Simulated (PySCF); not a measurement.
PySCF input for C₃H₉NSi₂, SMILES N#C[C@@H]([SiH3])C[SiH3], r2SCAN/def2-TZVP. Geometry optimised at PBE0-D3(BJ)/def2-SVP. The structure was generated by enumeration; whether it is a known compound was not checked. Other conformers were not sampled.

```python
import numpy as np
from pyscf import gto, scf, dft, lo
from pyscf.data import radii
from pyscf.prop.polarizability import rks as pol

mol = gto.M(
    atom='''
    N    -0.06139865    2.18505493   -1.33722710
    C     0.14920626    1.12705694   -0.91359116
    C     0.44391042   -0.18063853   -0.35096398
    Si    2.29955424   -0.25645784    0.12189676
    C    -0.45479570   -0.53456762    0.85150475
    Si   -2.30945654   -0.64373417    0.46564675
    H     0.30323005   -0.92318994   -1.15782490
    H     3.14822759    0.05450357   -1.06340219
    H     2.55398986    0.72089269    1.21895326
    H     2.57717993   -1.64271012    0.60346853
    H    -0.14092221   -1.51105575    1.25770010
    H    -0.30634610    0.19767172    1.66315532
    H    -2.51811921   -1.62845652   -0.64082586
    H    -3.03325939   -1.11501630    1.68472034
    H    -2.84548373    0.68355966    0.04733802
    ''',
    basis='def2-TZVP',
    charge=0,
    spin=0,
    max_memory=1600,
    verbose=4,
)
mf = dft.RKS(mol, xc='r2scan').density_fit(auxbasis='def2-universal-jkfit')
mf.grids.level = 4
mf.conv_tol = 1e-10
mf.max_cycle = 100
mf.kernel()
mf.analyze()

# [left out here: the lines that compute and print the populations, bond orders and multipoles]
```

It prints:

```
PySCF version 2.14.0

[INPUT] verbose = 4
[INPUT] num. atoms = 15
[INPUT] num. electrons = 62
[INPUT] charge = 0
[INPUT] spin (= nelec alpha-beta = 2S) = 0
[INPUT] symmetry False subgroup None
[INPUT] Mole.unit = angstrom
[INPUT] Symbol           X                Y                Z      unit          X                Y                Z       unit  Magmom
[INPUT]  1 N     -0.061398650000   2.185054930000  -1.337227100000 AA   -0.116026632918   4.129155384831  -2.526992985346 Bohr   0.0
[INPUT]  2 C      0.149206260000   1.127056940000  -0.913591160000 AA    0.281958967471   2.129828943390  -1.726437082224 Bohr   0.0
[INPUT]  3 C      0.443910420000  -0.180638530000  -0.350963980000 AA    0.838869117641  -0.341357349244  -0.663225801787 Bohr   0.0
[INPUT]  4 Si     2.299554240000  -0.256457840000   0.121896760000 AA    4.345527722182  -0.484635080098   0.230351491872 Bohr   0.0
[INPUT]  5 C     -0.454795700000  -0.534567620000   0.851504750000 AA   -0.859439315630  -1.010186396861   1.609110771266 Bohr   0.0
[INPUT]  6 Si    -2.309456540000  -0.643734170000   0.465646750000 AA   -4.364240357186  -1.216481278324   0.879944828294 Bohr   0.0
[INPUT]  7 H      0.303230050000  -0.923189940000  -1.157824900000 AA    0.573021747238  -1.744576147554  -2.187971961202 Bohr   0.0
[INPUT]  8 H      3.148227590000   0.054503570000  -1.063402190000 AA    5.949287922900   0.102996820111  -2.009538899363 Bohr   0.0
[INPUT]  9 H      2.553989860000   0.720892690000   1.218953260000 AA    4.826341360316   1.362289749301   2.303487820046 Bohr   0.0
[INPUT] 10 H      2.577179930000  -1.642710120000   0.603468530000 AA    4.870164241426  -3.104272228851   1.140390246494 Bohr   0.0
[INPUT] 11 H     -0.140922210000  -1.511055750000   1.257700100000 AA   -0.266304381768  -2.855481526449   2.376708735838 Bohr   0.0
[INPUT] 12 H     -0.306346100000   0.197671720000   1.663155320000 AA   -0.578910228329   0.373545413372   3.142908057413 Bohr   0.0
[INPUT] 13 H     -2.518119210000  -1.628456520000  -0.640825860000 AA   -4.758555655906  -3.077336828562  -1.210985368939 Bohr   0.0
[INPUT] 14 H     -3.033259390000  -1.115016300000   1.684720340000 AA   -5.732029511865  -2.107075431426   3.183660039084 Bohr   0.0
[INPUT] 15 H     -2.845483730000   0.683559660000   0.047338020000 AA   -5.377184941606   1.291740547201   0.089455893079 Bohr   0.0

nuclear repulsion = 325.705888946126
number of shells = 106
number of NR pGTOs = 382
number of NR cGTOs = 252
basis = def2-TZVP
ecp = {}


[settings echo left out]
init E= -753.441811213097
  HOMO = -0.321267653981565  LUMO = -0.0663099996369877  gap/eV = 6.93775
cycle= 1 E= -753.303677059534  delta_E= 0.138  |g|= 0.501  |ddm|= 2.96
  HOMO = -0.210598796017123  LUMO = -0.0186980994759686  gap/eV = 5.22188
cycle= 2 E= -753.090332943911  delta_E= 0.213  |g|= 1.06  |ddm|= 2.03
  HOMO = -0.257663640186585  LUMO = -0.0172867986661705  gap/eV = 6.54099
cycle= 3 E= -753.344611404554  delta_E= -0.254  |g|= 0.288  |ddm|= 1.57
  HOMO = -0.275657477346772  LUMO = -0.0281663772312918  gap/eV = 6.73458
cycle= 4 E= -753.362853222045  delta_E= -0.0182  |g|= 0.0665  |ddm|= 0.202
  HOMO = -0.272441494479359  LUMO = -0.0272206908101487  gap/eV = 6.67280
cycle= 5 E= -753.363978904134  delta_E= -0.00113  |g|= 0.0172  |ddm|= 0.0644
  HOMO = -0.272550220832677  LUMO = -0.0271101383906295  gap/eV = 6.67876
cycle= 6 E= -753.364053905408  delta_E= -7.5e-05  |g|= 0.00441  |ddm|= 0.0202
  HOMO = -0.272782345211361  LUMO = -0.0272313550452702  gap/eV = 6.68178
cycle= 7 E= -753.364059749124  delta_E= -5.84e-06  |g|= 0.000826  |ddm|= 0.00709
  HOMO = -0.27273825071768  LUMO = -0.0271910959244956  gap/eV = 6.68168
cycle= 8 E= -753.364059946248  delta_E= -1.97e-07  |g|= 0.000241  |ddm|= 0.00119
  HOMO = -0.272736144381831  LUMO = -0.0271903166608703  gap/eV = 6.68164
cycle= 9 E= -753.364059962761  delta_E= -1.65e-08  |g|= 6.07e-05  |ddm|= 0.000277
  HOMO = -0.272736236358327  LUMO = -0.0271911616957154  gap/eV = 6.68162
cycle= 10 E= -753.364059963556  delta_E= -7.96e-10  |g|= 2.35e-05  |ddm|= 6.03e-05
  HOMO = -0.272737547700004  LUMO = -0.0271918418311049  gap/eV = 6.68164
cycle= 11 E= -753.364059963701  delta_E= -1.45e-10  |g|= 3.81e-06  |ddm|= 2.34e-05
  HOMO = -0.272737400961439  LUMO = -0.0271917672947302  gap/eV = 6.68164
cycle= 12 E= -753.364059963704  delta_E= -2.96e-12  |g|= 2.45e-06  |ddm|= 5.8e-06
  HOMO = -0.272737496626767  LUMO = -0.0271917895544816  gap/eV = 6.68164
Extra cycle  E= -753.364059963693  delta_E= 1.16e-11  |g|= 7.24e-06  |ddm|= 7.52e-06
converged SCF energy = -753.364059963693
**** SCF Summaries ****
Total Energy =                        -753.364059963692853
Nuclear Repulsion Energy =             325.705888946125981
One-electron Energy =                -1683.522679744984316
Two-electron Energy =                  604.452730835165653
Two-electron Coulomb Energy =          672.635134653157138
DFT Exchange-Correlation Energy =      -68.182403817991442
[...]
pop of  3 Si 2py          1.99989
pop of  3 Si 2pz          1.99989
pop of  3 Si 3px          0.66641
pop of  3 Si 3py          0.83899
pop of  3 Si 3pz          0.83903
pop of  3 Si 4px          0.00849
pop of  3 Si 4py          0.00919
pop of  3 Si 4pz          0.00856
pop of  3 Si 5px          0.00068
pop of  3 Si 5py          0.00032
pop of  3 Si 5pz          0.00028
pop of  3 Si 6px          0.00005
pop of  3 Si 6py          0.00003
pop of  3 Si 6pz          0.00003
pop of  3 Si 3dxy         0.00100
pop of  3 Si 3dyz         0.00668
pop of  3 Si 3dz^2        0.00406
pop of  3 Si 3dxz         0.00502
pop of  3 Si 3dx2-y2      0.00730
pop of  3 Si 4dxy         0.00126
pop of  3 Si 4dyz         0.00168
pop of  3 Si 4dz^2        0.00072
pop of  3 Si 4dxz         0.00224
pop of  3 Si 4dx2-y2      0.00169
pop of  3 Si 4f-3         0.00021
pop of  3 Si 4f-2         0.00014
pop of  3 Si 4f-1         0.00034
pop of  3 Si 4f+0         0.00006
pop of  3 Si 4f+1         0.00040
pop of  3 Si 4f+2         0.00080
pop of  3 Si 4f+3         0.00029
pop of  4 C 1s            1.99991
pop of  4 C 2s            1.07286
pop of  4 C 3s            0.00129
pop of  4 C 4s            0.00212
pop of  4 C 5s            0.00015
pop of  4 C 2px           1.16651
pop of  4 C 2py           1.12177
pop of  4 C 2pz           1.05249
pop of  4 C 3px           0.00139
pop of  4 C 3py           0.00163
pop of  4 C 3pz           0.00170
pop of  4 C 4px           0.00091
pop of  4 C 4py           0.00045
pop of  4 C 4pz           0.00042
pop of  4 C 3dxy          0.00012
pop of  4 C 3dyz          0.00093
pop of  4 C 3dz^2         0.00085
pop of  4 C 3dxz          0.00042
pop of  4 C 3dx2-y2       0.00106
pop of  4 C 4dxy          0.00028
pop of  4 C 4dyz          0.00031
pop of  4 C 4dz^2         0.00016
pop of  4 C 4dxz          0.00030
pop of  4 C 4dx2-y2       0.00033
pop of  4 C 4f-3          0.00005
pop of  4 C 4f-2          0.00008
pop of  4 C 4f-1          0.00037
pop of  4 C 4f+0          0.00007
pop of  4 C 4f+1          0.00026
pop of  4 C 4f+2          0.00073
pop of  4 C 4f+3          0.00041
pop of  5 Si 1s           1.99998
pop of  5 Si 2s           1.99976
pop of  5 Si 3s           1.07742
pop of  5 Si 4s           0.00274
pop of  5 Si 5s           0.00015
pop of  5 Si 2px          1.99989
pop of  5 Si 2py          1.99989
pop of  5 Si 2pz          1.99989
pop of  5 Si 3px          0.70091
pop of  5 Si 3py          0.84428
pop of  5 Si 3pz          0.83491
pop of  5 Si 4px          0.00792
pop of  5 Si 4py          0.00875
pop of  5 Si 4pz          0.00802
pop of  5 Si 5px          0.00069
pop of  5 Si 5py          0.00031
pop of  5 Si 5pz          0.00032
pop of  5 Si 6px          0.00006
pop of  5 Si 6py          0.00003
pop of  5 Si 6pz          0.00003
pop of  5 Si 3dxy         0.00279
pop of  5 Si 3dyz         0.00697
pop of  5 Si 3dz^2        0.00456
pop of  5 Si 3dxz         0.00347
pop of  5 Si 3dx2-y2      0.00597
pop of  5 Si 4dxy         0.00159
pop of  5 Si 4dyz         0.00169
pop of  5 Si 4dz^2        0.00082
pop of  5 Si 4dxz         0.00195
pop of  5 Si 4dx2-y2      0.00132
pop of  5 Si 4f-3         0.00007
pop of  5 Si 4f-2         0.00017
pop of  5 Si 4f-1         0.00049
pop of  5 Si 4f+0         0.00006
pop of  5 Si 4f+1         0.00032
pop of  5 Si 4f+2         0.00048
pop of  5 Si 4f+3         0.00052
pop of  6 H 1s            0.84195
pop of  6 H 2s            0.00442
pop of  6 H 3s            0.00264
pop of  6 H 2px           0.00018
pop of  6 H 2py           0.00043
pop of  6 H 2pz           0.00040
pop of  7 H 1s            1.07059
pop of  7 H 2s            0.00395
pop of  7 H 3s            0.00047
pop of  7 H 2px           0.00120
pop of  7 H 2py           0.00019
pop of  7 H 2pz           0.00241
pop of  8 H 1s            1.07276
pop of  8 H 2s            0.00363
pop of  8 H 3s            0.00045
pop of  8 H 2px           0.00012
pop of  8 H 2py           0.00166
pop of  8 H 2pz           0.00197
pop of  9 H 1s            1.08199
pop of  9 H 2s            0.00331
pop of  9 H 3s            0.00052
pop of  9 H 2px           0.00015
pop of  9 H 2py           0.00317
pop of  9 H 2pz           0.00039
pop of  10 H 1s           0.86520
pop of  10 H 2s           0.00392
pop of  10 H 3s           0.00223
pop of  10 H 2px          0.00020
pop of  10 H 2py          0.00052
pop of  10 H 2pz          0.00020
pop of  11 H 1s           0.86308
pop of  11 H 2s           0.00397
pop of  11 H 3s           0.00237
pop of  11 H 2px          0.00017
pop of  11 H 2py          0.00031
pop of  11 H 2pz          0.00040
pop of  12 H 1s           1.08780
pop of  12 H 2s           0.00297
pop of  12 H 3s           0.00053
pop of  12 H 2px          0.00010
pop of  12 H 2py          0.00153
pop of  12 H 2pz          0.00195
pop of  13 H 1s           1.08083
pop of  13 H 2s           0.00328
pop of  13 H 3s           0.00044
pop of  13 H 2px          0.00087
pop of  13 H 2py          0.00035
pop of  13 H 2pz          0.00236
pop of  14 H 1s           1.07009
pop of  14 H 2s           0.00373
pop of  14 H 3s           0.00044
pop of  14 H 2px          0.00047
pop of  14 H 2py          0.00299
pop of  14 H 2pz          0.00032
 [note: PySCF takes these on meta-Lowdin orbitals]
 ** Mulliken atomic charges  **
charge of    0N =     -0.24092
charge of    1C =      0.09054
charge of    2C =     -0.30748
charge of    3Si =      0.50995
charge of    4C =     -0.43033
charge of    5Si =      0.48082
charge of    6H =      0.14997
charge of    7H =     -0.07880
charge of    8H =     -0.08059
charge of    9H =     -0.08953
charge of   10H =      0.12773
charge of   11H =      0.12969
charge of   12H =     -0.09488
charge of   13H =     -0.08813
charge of   14H =     -0.07803
Dipole moment(X, Y, Z, Debye):  0.94922, -3.49479,  1.76210
Mulliken charges [-0.0667 -0.2233 -0.0382  0.233  -0.3611  0.2149  0.1242 -0.0175 -0.0176
 -0.0323  0.1345  0.1362 -0.0404 -0.0382 -0.0077] spin [0. 0. 0. 0. 0. 0. 0. 0. 0. 0. 0. 0. 0. 0. 0.]
lowdin charges [ 0.0536 -0.2198 -0.3691  0.336  -0.383   0.2837  0.184  -0.0284 -0.0273
 -0.0322  0.1511  0.1532 -0.0378 -0.0367 -0.0275] spin [0. 0. 0. 0. 0. 0. 0. 0. 0. 0. 0. 0. 0. 0. 0.]
meta_lowdin charges [-0.2409  0.0905 -0.3075  0.51   -0.4303  0.4808  0.15   -0.0788 -0.0806
 -0.0895  0.1277  0.1297 -0.0949 -0.0881 -0.078 ] spin [0. 0. 0. 0. 0. 0. 0. 0. 0. 0. 0. 0. 0. 0. 0.]
IAO charges [-0.263   0.1262 -0.401   0.6467 -0.5389  0.6182  0.1798 -0.1068 -0.1094
 -0.1197  0.156   0.1588 -0.1242 -0.1163 -0.1064] spin [0. 0. 0. 0. 0. 0. 0. 0. 0. 0. 0. 0. 0. 0. 0.]
bond order N1-C2: Mayer 3.012, Wiberg (Lowdin) 3.288
bond order N1-C3: Mayer 0.014, Wiberg (Lowdin) 0.243
bond order C2-C3: Mayer 1.019, Wiberg (Lowdin) 1.305
bond order C2-Si4: Mayer 0.048, Wiberg (Lowdin) 0.194
bond order C3-Si4: Mayer 0.928, Wiberg (Lowdin) 1.011
bond order C2-C5: Mayer 0.024, Wiberg (Lowdin) 0.169
bond order C3-C5: Mayer 0.912, Wiberg (Lowdin) 1.188
bond order Si4-C5: Mayer 0.021, Wiberg (Lowdin) 0.160
bond order C3-Si6: Mayer 0.016, Wiberg (Lowdin) 0.153
bond order C5-Si6: Mayer 0.983, Wiberg (Lowdin) 1.152
bond order C3-H7: Mayer 0.917, Wiberg (Lowdin) 0.758
bond order Si4-H8: Mayer 0.948, Wiberg (Lowdin) 0.948
bond order Si4-H9: Mayer 0.940, Wiberg (Lowdin) 0.947
bond order Si4-H10: Mayer 0.938, Wiberg (Lowdin) 0.941
bond order C5-H11: Mayer 0.940, Wiberg (Lowdin) 0.832
bond order C5-H12: Mayer 0.939, Wiberg (Lowdin) 0.837
bond order Si6-H13: Mayer 0.944, Wiberg (Lowdin) 0.950
bond order Si6-H14: Mayer 0.949, Wiberg (Lowdin) 0.949
bond order Si6-H15: Mayer 0.951, Wiberg (Lowdin) 0.950
dipole / D [ 0.9492 -3.4948  1.7621] traceless quadrupole (Buckingham) / D A [[ 5.161   0.1079 -1.0024]
 [ 0.1079 -7.4343  8.0466]
 [-1.0024  8.0466  2.2733]]
ESP charges [-0.4543  0.2933 -0.0218  0.1621 -0.2174  0.2077  0.1059 -0.0326 -0.0329
 -0.0499  0.0961  0.1103 -0.0678 -0.0623 -0.0366]
Isotropic polarizability 93.5842682216
Polarizability anisotropy 20.2148917718
 [note: both in bohr^3. PySCF forms this anisotropy from the diagonal elements alone, so it depends on the axes; the off-diagonal elements here (xy -0.41, xz -2.05, yz -9.72) make the true, rotation-invariant anisotropy larger]
```

The calculation finished and met its thresholds.
